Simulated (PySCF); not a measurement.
AlClH₂S₂, SMILES [Al]([SH])([SH])[Cl]. Heavy atoms are numbered as in [Al:1]([Cl:2])([SH:3])[SH:5]. Hydrogens are named by the atom that carries them.

Geometry: PBE0-D3(BJ)/def2-SVP. The values are those of a single conformer.

Method: ωB97X/def2-TZVPD (PySCF).

ESP charges are fitted to the potential on shells at 1.4 to 2.0 van der Waals radii. Atomic charges (e), one atom of each kind:

| atom | IAO | meta-Löwdin | ESP fit |
|---|---|---|---|
| Al1 | 0.86 | 0.77 | 0.46 |
| Cl2 | -0.36 | -0.33 | -0.16 |
| S3 (SH) | -0.36 | -0.33 | -0.31 |
| H on S3 | 0.10 | 0.11 | 0.16 |
